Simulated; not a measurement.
Reactions of CH6OSSi (`CO[SiH2]S`).

Gas-phase electronic energies from the program, PBE0-D4/def2-TZVP geometries. CBS: MP2 limit from def2 TZ/QZ plus the TZ coupled-cluster correction, frozen cores. Small cases extrapolate CCSD(T) itself. Functionals use def2-TZVPP. B3LYP here is the variant with VWN-RPA as its local correlation; programs differ in this. No spin–orbit coupling; open shells (•) take unrestricted orbitals. Spin–orbit coupling would lower the free atoms: a little for C, O, S, Si. Bonds to Se are less sure, by a few kJ/mol each and by 10 to 20 or more in all where they break to atoms, as the def2 sets lack core-valence functions. Scalar relativity is left out up to krypton. Each species was taken in one conformer, which may not be the lowest.

```csv
reaction,HF/CBS(def2) (kJ/mol),B3LYP-D4 (kJ/mol),B2PLYP (kJ/mol),ωB97X-V (kJ/mol)
`CO[SiH2]S` → H• + `CO[SiH]S`•,324,392,394,403
`CO[SiH2]S` → H₂S + `CO[SiH]`,235,230,232,249
`CO[SiH2]S` + `O[SiH2]O` → `O[SiH2]O[SiH2]S` + CH₃OH,-24,-26,-20,-23
`CO[SiH2]S` + `C[SeH]` → `CO[SiH2][Se]C` + H₂S,3,-9,-4,-5
`CO[SiH2]S` → `[SiH3]OCS`,110,108,109,108
`CO[SiH2]S` → `[SH]`• + `CO[SiH2]`•,283,374,377,396
`CO[SiH2]S` → C• + 6 H• + O• + S• + Si•,2542,3456,3420,3483
`CO[SiH2]S` + `CCO` → `OCC[SiH2]S` + CH₃OH,117,96,101,93
`CO[SiH2]S` + `C[SiH](O)Cl` → `CO[SiH](C)Cl` + `O[SiH2]S`,-6,-9,-7,-8
`CO[SiH2]S` + `CF` → `FC[SiH2]S` + CH₃OH,131,114,117,111
```

Task: Give the CCSD(T)/CBS values in the same order. (Estimate.)

Result: Computed: 407, 241, -24, -10, 111, 399, 3473, 93, -8, 114 kJ/mol.

Largest T1 diagnostic: 0.015, for `CO[SiH]`.

Extrapolated directly: `CO[SiH2]S` → C• + 6 H• + O• + S• + Si•.

Wall times of runs on species here (2 to 13 atoms): B3LYP-D4/def2-TZVPP single point (19 runs), 0.25 to 6.5 s each on 2 to 4 threads, plus one NVIDIA H100 GPU for one of the runs; PBE0-D4/def2-TZVP vibrational analysis (17 runs), 2.9 s to 5.7 min each on 2 to 4 threads, plus one NVIDIA H100 GPU for one of the runs. They ran on various AMD EPYC, Arm Neoverse and Intel Xeon processors (where recorded). Some hosts and some GPUs were shared with other jobs. The program was a development build.
